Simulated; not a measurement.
Reactions of H$_{6}$OSeSi$_{2}$ (`O[SiH]([SiH3])[SeH]`).

Gas-phase electronic energies from the program, PBE0-D4/def2-TZVP geometries. CCSD(T)/CBS adds triple-zeta CCSD(T) − MP2 to the extrapolated MP2 energy (def2 sets, frozen cores). This one scheme is used for every species. Functionals use def2-TZVPP. For Ga, Ge, Se outer-core shells are correlated without core-valence functions, which leaves a few kJ/mol of doubt a bond. Scalar relativity is left out up to krypton. One conformer a species, not always the lowest. Close contacts that the SMILES don't draw, and that count in the energies: O···B 1.68 Å in `BCO`.

```
                                                                                 reaction  ωB97M-V (eV)  PBE-D4 (eV)
           `O[SiH]([SiH3])[SeH]` + `C[BH][Zn][OH]` → `[OH][Zn][SeH]` + `CB[SiH](O)[SiH3]`         -0.24        -0.22
                             `O[SiH]([SiH3])[SeH]` + `NCS` → `[SiH3]NCS` + `O[SiH2][SeH]`         -0.55        -0.32
                                 `O[SiH]([SiH3])[SeH]` + `BO` → `BO[SiH](O)[SiH3]` + H₂Se         -0.31        -0.12
`O[SiH]([SiH3])[SeH]` + `[OH][Ga]([Cl])[Cl]` → `[SiH3][O][Ga]([Cl])[Cl]` + `O[SiH2][SeH]`         -1.03        -0.70
                                  `O[SiH]([SiH3])[SeH]` + HCl → `O[SiH]([SiH3])Cl` + H₂Se         -0.41        -0.31
               `O[SiH]([SiH3])[SeH]` + `C[O][GeH3]` → `C[O][GeH2][SeH]` + `O[SiH2][SiH3]`          0.06         0.07
                               `O[SiH]([SiH3])[SeH]` + `BF` → `FB[SeH]` + `O[SiH2][SiH3]`          0.03        -0.02
                            `O[SiH]([SiH3])[SeH]` + H₂Se → `[SeH][SeH]` + `O[SiH2][SiH3]`          0.78         0.75
                             `O[SiH]([SiH3])[SeH]` + `BCO` → `BCO[SiH3]` + `O[SiH2][SeH]`         -0.90        -0.54
                   `O[SiH]([SiH3])[SeH]` + `[SiH3]SS` → `[SiH3]SS[SiH3]` + `O[SiH2][SeH]`         -0.65        -0.50
```

Q: Give the CCSD(T)/CBS values in the same order. (Estimate.)

A: The calculation gave: -0.32, -0.51, -0.28, -1.01, -0.36, 0.07, 0.04, 0.82, -0.88, -0.64 eV.

Largest T1 diagnostic: 0.016, for `C[BH][Zn][OH]`.

Wall-clock times of runs on species here (2 to 14 atoms): PBE-D4/def2-TZVPP single point (24 runs), 0.25 to 4.7 s each on 2 to 4 threads; B97M-V/def2-TZVPP single point (18 runs), 0.7 to 18 s each on 2 to 4 threads; PBE0-D4/def2-TZVP relaxation (24 runs), 0.65 to 54 s each on 2 to 4 threads, plus one NVIDIA H100 GPU for one of the runs; PBE0-D4/def2-TZVP vibrational analysis (18 runs), 1.5 s to 3.2 min each on 2 to 4 threads. They ran on various AMD EPYC, Arm Neoverse and Intel Xeon processors (where recorded). Some hosts and some GPUs were shared with other jobs. The program was a development build.
